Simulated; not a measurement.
Input (B3LYP-D3(BJ)/def2-TZVP):

Input:
```yaml
crystal:
  periodic: [false, false, false]
  atoms:
    - {symbol: Na, position_ang: [-1.16309986, -0.84922397, -0.89905551]}
    - {symbol: O, position_ang: [0.25654336, 0.18375515, 0.19758226]}
    - {symbol: H, position_ang: [0.92473274, 0.66815834, 0.71375566]}
basis:
  gaussian:
    orbitals: def2-TZVP
hamiltonian:
  xc: b3lyp
  dispersion: d3bj
total_charge: 1
magnetization: {spin_polarized: true, initial_magnetization: 1}
relax: {f_tol: 0.002, max_steps: 150}
```

End of the output:

```
the calculation of the forces begins
reference -6473.28016705 eV, -237.8886583924 hartree; 10, 9 occupied and 59, 60 virtual orbitals, 472 factors
relax step   7: F+E_penalty+E_count = -6473.31398307 eV  Δ(F+E_penalty+E_count) = -2.041e-5 eV  max|allowed force component| = 1.251e-4 eV/Å  Δτ_max = 0.0007 Å  (160 SCF iters, accepted)
integrals: 0.01 GiB planned
472 factors; their error is unknown
mean field: 0.18 GiB planned
mean field evaluation 224: about -6473.2800 eV, gradient 1.2e-6 eV
mean field -6473.27998032 eV, -237.8886515300 hartree, gradient 5.1e-11 eV, S^2 0.752494; 4 other end points of the search recorded, 0 dependent functions left out
the calculation of the forces begins
reference -6473.28016705 eV, -237.8886583924 hartree; 10, 9 occupied and 59, 60 virtual orbitals, 472 factors
Total energy: -6473.31416981 eV, -237.8899079705 hartree
Atom 0 at    -1.249828    -0.912265    -0.966047 Å, force     0.000013     0.000041     0.000059 eV/Å
Atom 1 at     0.298452     0.214164     0.229942 Å, force     0.000112    -0.000022    -0.000076 eV/Å
Atom 2 at     0.969552     0.700791     0.748387 Å, force    -0.000125    -0.000019     0.000017 eV/Å
Dipole moment:    -0.358006    -0.261055    -0.276529 e Å
```
